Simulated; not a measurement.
A nudged elastic band was laid between two geometries of C3H10FNSi (16 atoms, charge 0, multiplicity 1).

Computed with RKS B3LYP/cc-pVDZ.

```
movable images  : 5
climbing image  : yes
spring          : 5.0 eV/Å²
optimiser       : quadratic models (default)
start path      : through a guess of the saddle point
force threshold : 0.05 eV/Å
iteration limit : 40
end points      : relaxed
```

Image 0:

```xyz
16
Properties=species:S:1:pos:R:3
C -1.400 -1.448 0.025
C 0.038 -1.492 0.573
Si 0.809 0.189 0.925
F -0.219 1.028 1.934
C 1.046 1.288 -0.599
N -0.248 1.568 -1.242
H -2.087 -1.003 0.764
H -1.456 -0.833 -0.886
H -1.772 -2.460 -0.207
H 0.710 -2.008 -0.139
H 0.084 -2.084 1.506
H 2.112 0.048 1.650
H 1.637 2.185 -0.310
H 1.682 0.723 -1.307
H -0.116 2.183 -2.048
H -0.840 2.093 -0.594
```

Image 6:

```xyz
16
Properties=species:S:1:pos:R:3
C -1.343 -1.412 -0.091
C 0.009 -1.433 0.643
Si 0.875 0.229 0.870
F -0.093 1.163 1.858
C 1.083 1.277 -0.703
N -0.151 1.945 -1.176
H -2.061 -0.740 0.407
H -1.237 -1.073 -1.135
H -1.799 -2.416 -0.124
H 0.720 -2.101 0.121
H -0.114 -1.866 1.652
H 2.167 0.023 1.602
H 1.845 2.054 -0.510
H 1.498 0.667 -1.526
H -0.588 2.423 -0.383
H -0.834 1.238 -1.460
```

**Question.** Which bonds break or form, and what moves?

**Answer.** No bond is made or broken. The dihedral Si3–C5–N6–H15 goes from 178 to 49°.

**Question.** Give the energies along the band, and the barrier.

**Answer.** The forces met the threshold. The highest image is number 5 of 0 to 6, 0.184 eV above the first end and 0.108 eV above the last; the last end lies 0.076 eV above the first. The profile has 2 maxima (images 2, 5) with wells between them (image 3): this band takes more than one step, which may be the mechanism or a detour left from its start path. A vibrational analysis at the climbing image gives one clearly imaginary mode, 220i cm⁻¹: a first-order saddle point.

```csv
image,path coordinate (Å),energy (eV),dihedral Si3–C5–N6–H15 (°)
0,0.00,0.000,178
1,1.37,0.040,-166
2,2.74,0.159,-110
3,4.11,0.098,-75
4,5.48,0.133,-66
5,6.85,0.184,-13
6,8.41,0.076,49
```

**Question.** What is the geometry of the highest image?

**Answer.** 
```xyz
16
Properties=species:S:1:pos:R:3
C -1.377 -1.339 -0.007
C 0.032 -1.428 0.605
Si 0.872 0.228 0.944
F -0.068 1.038 2.050
C 1.045 1.319 -0.593
N -0.199 1.949 -1.071
H -2.070 -0.810 0.667
H -1.367 -0.794 -0.965
H -1.801 -2.338 -0.199
H 0.706 -2.003 -0.059
H 0.003 -1.990 1.556
H 2.217 0.019 1.566
H 1.804 2.096 -0.378
H 1.515 0.661 -1.355
H -1.030 1.547 -0.640
H -0.307 1.823 -2.078
```

The band took 16 iterations and of the order of 25 core-minutes.

Time of the run: 13 min on 2 threads of Arm Neoverse N1, with other jobs on the host, peak memory 0.41 GiB.
